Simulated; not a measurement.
C3H6N3O3V⁺, that is fac-V(H2O)3(CN)3 with one electron fewer. The state is a doublet with charge 1. Geometry PBE-D4/def2-SVP, that of the neutral triplet; atoms count from 1.

```xyz
16

V     0.015    0.139   -0.195
O     1.088   -1.712    0.160
H     2.036   -1.481    0.060
H     0.887   -2.269   -0.623
C    -1.156    1.812   -0.171
N    -1.907    2.694    0.065
O     0.478    0.716    1.843
H    -0.081    1.503    2.020
H     1.393    1.070    1.799
C    -0.503   -0.760   -1.954
N    -0.841   -1.482   -2.828
O    -1.770   -0.833    0.560
H    -2.105   -1.369   -0.190
H    -2.426   -0.108    0.656
C     1.875    0.886   -0.591
N     3.016    1.194   -0.612
```

Estimate the Mulliken populations from the PBE0/def2-TZVP orbitals of the program.


| atom | charge (e) | spin (α − β) | d electrons |
| --- | --- | --- | --- |
| V1 | 0.56 | 1.22 | 3.11 |
| O2 | -0.47 | -0.02 | – |
| H3 | 0.41 | 0.00 | – |
| H4 | 0.41 | 0.00 | – |
| C5 | -0.26 | -0.10 | – |
| N6 | 0.06 | 0.04 | – |
| O7 | -0.47 | -0.01 | – |
| H8 | 0.41 | 0.00 | – |
| H9 | 0.41 | 0.00 | – |
| C10 | -0.26 | -0.08 | – |
| N11 | 0.06 | 0.02 | – |
| O12 | -0.47 | -0.01 | – |
| H13 | 0.41 | 0.00 | – |
| H14 | 0.41 | 0.00 | – |
| C15 | -0.26 | -0.08 | – |
| N16 | 0.06 | 0.02 | – |
Mulliken values depend strongly on the basis.

Where does the spin sit?

Summed by element: V 1.22, O -0.05, H 0.01, C -0.25, N 0.07, of 1 unpaired in all. Largest on single atoms: V1 1.22, C5 -0.10, C15 -0.08.

And the Mayer bond orders between heavy atoms (over 0.3)?

V1–O2 0.51 (2.17 Å); V1–C5 0.95 (2.04 Å); V1–O7 0.51 (2.17 Å); V1–C10 0.94 (2.04 Å); V1–O12 0.51 (2.17 Å); V1–C15 0.94 (2.04 Å); C5–N6 2.77 (1.18 Å); C10–N11 2.76 (1.18 Å); C15–N16 2.76 (1.18 Å).
